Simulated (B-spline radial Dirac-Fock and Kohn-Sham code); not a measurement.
These are calculated numbers from an atomic code on a B-spline grid; the model is ΔSCF Dirac-Fock with Breit, self-energy and vacuum polarisation, finite nucleus, configuration average. No correlation.

Question: An atom or ion in its tabulated ground configuration has these computed binding energies (the last is its least bound level). Which is it?

```tsv
level	binding energy (eV)
3p1/2	7094.9
3p3/2	5724.7
3d5/2	4804.1
4d5/2	1310.2
5s	754.0
5p1/2	668.5
5f	279.4
```

Answer: Fm¹⁵⁺: Z = 100 with 85 electrons, [Xe] 4f14 5d10 5f5 6s2.

Question: An atom or ion in its tabulated ground configuration has these computed binding energies (the last is its least bound level). Which is it?

| level | binding energy (eV) |
| --- | --- |
| 1s | 159263.3 |
| 2s | 36210.8 |
| 2p1/2 | 35268.6 |
| 2p3/2 | 28460.7 |
| 3s | 13544.7 |
| 3p3/2 | 11394.9 |
| 3d | 10655.0 |

Answer: Lr⁷⁸⁺: Z = 103 with 25 electrons, [Ar] 3d7. The hydrogen-like estimate √(E/Ry) = 108.2 for the K level lies 5.2 above Z (screening lowers it, relativity raises it); the outermost level, at 10655.0 eV, points to the charge.

Question: An atom or ion in its tabulated ground configuration has these computed binding energies (the last is its least bound level). Which is it?

```csv
level,binding energy (eV)
1s,70582.6
2s,13178.1
2p1/2,12612.4
2p3/2,11276.4
3p1/2,3646.2
3d3/2,2939.3
4d,1184.7
```

Answer: W²⁹⁺: Z = 74 with 45 electrons, [Kr] 4d9. The hydrogen-like estimate √(E/Ry) = 72.0 for the K level lies 2.0 below Z (screening lowers it, relativity raises it); the outermost level, at 1184.7 eV, points to the charge.

Question: Identify the element and charge state from the binding energies below (tabulated ground configuration; the least bound level is included).

```
level  binding energy (eV)
    K             118916.0
   L3              17860.5
   M2               5622.8
   M4               4102.8
   N1               1755.6
   N2               1585.3
   P1                252.0
```

Answer: Np¹⁴⁺: Z = 93 with 79 electrons, [Xe] 4f14 5d10 6s1. The hydrogen-like estimate √(E/Ry) = 93.5 for the K level lies 0.5 above Z (screening lowers it, relativity raises it); the outermost level, at 252.0 eV, points to the charge.

Question: Identify the element and charge state from the binding energies below (tabulated ground configuration; the least bound level is included).

| level | binding energy (eV) |
| --- | --- |
| 1s | 166802.6 |
| 2s | 40427.5 |
| 2p1/2 | 39543.0 |
| 2p3/2 | 32260.0 |
| 3s | 16260.8 |
| 3p | 14647.6 |

Answer: Rf⁹¹⁺: Z = 104 with 13 electrons, [Ne] 3s2 3p1. The hydrogen-like estimate √(E/Ry) = 110.7 for the K level lies 6.7 above Z (screening lowers it, relativity raises it); the outermost level, at 14647.6 eV, points to the charge.
